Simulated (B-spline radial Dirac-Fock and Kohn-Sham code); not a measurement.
**How the levels of lawrencium move as electrons are removed**

Calculated with a radial atomic solver, using multi-electron Dirac-Fock with separately optimised hole states, Breit and Lamb-shift corrections added in first order. Each ion is free and in its tabulated ground configuration. Correlation and solid-state effects are left out.

Reference: Lr⁸⁺, [Rn] 5f9, with M5 5029.2 eV, N3 1674.6 eV, N7 806.9 eV, O4 318.9 eV, O5 301.0 eV, Kα1 (K-L3) 130596.6 eV, Kβ1 (K-M3) 147082.1 eV, Lα1 (L3-M5) 17476.6 eV. Shifts from it, in eV (a dash: the subshell is empty, belongs to an open shell averaged over j, or its hole state is left out as unreliable):

```
  ion               configuration      M5      N3      N7      O4      O5    Kα1    Kβ1    Lα1
 Lr⁹⁺                    [Rn] 5f8       ?       ?       ?       ?       ?      ?      ?      ?
Lr¹⁰⁺                    [Rn] 5f7   +55.8   +54.7   +54.6   +49.1   +48.7  -1.38  -2.30  -0.87
Lr¹⁴⁺  [Xe] 4f14 5d10 5f8 6s2 6p1  +138.9  +136.3  +136.7  +129.3  +128.9  +3.04  +5.00  +1.61
Lr¹⁵⁺      [Xe] 4f14 5d10 5f8 6s2  +162.8  +159.7  +160.2  +151.6  +151.2  +3.93  +6.47  +2.11
Lr¹⁶⁺      [Xe] 4f14 5d10 5f7 6s2  +195.5  +191.4  +191.9  +179.6  +178.9  +3.40  +5.65  +1.80
Lr¹⁷⁺      [Xe] 4f14 5d10 5f6 6s2  +229.2  +224.0  +224.5  +208.2  +207.2  +2.84  +4.79  +1.50
Lr¹⁸⁺      [Xe] 4f14 5d10 5f5 6s2  +263.8  +257.5  +258.0  +237.4  +236.1  +2.25  +3.90  +1.19
Lr¹⁹⁺      [Xe] 4f14 5d10 5f4 6s2  +299.4  +291.8  +292.3  +267.1  +265.6  +1.63  +2.99  +0.88
```

Question: Give the missing shifts for Lr⁹⁺.

Answer: M5 +27.3, N3 +26.8, N7 +26.8, O4 +24.2, O5 +24.0, Kα1 -0.67, Kβ1 -1.13, Lα1 -0.43 (eV).

Over this range M5 (3d5/2) moves by +299.4 eV and Kα1 by +1.6 eV: a line is a difference of two levels that shift in the same direction.
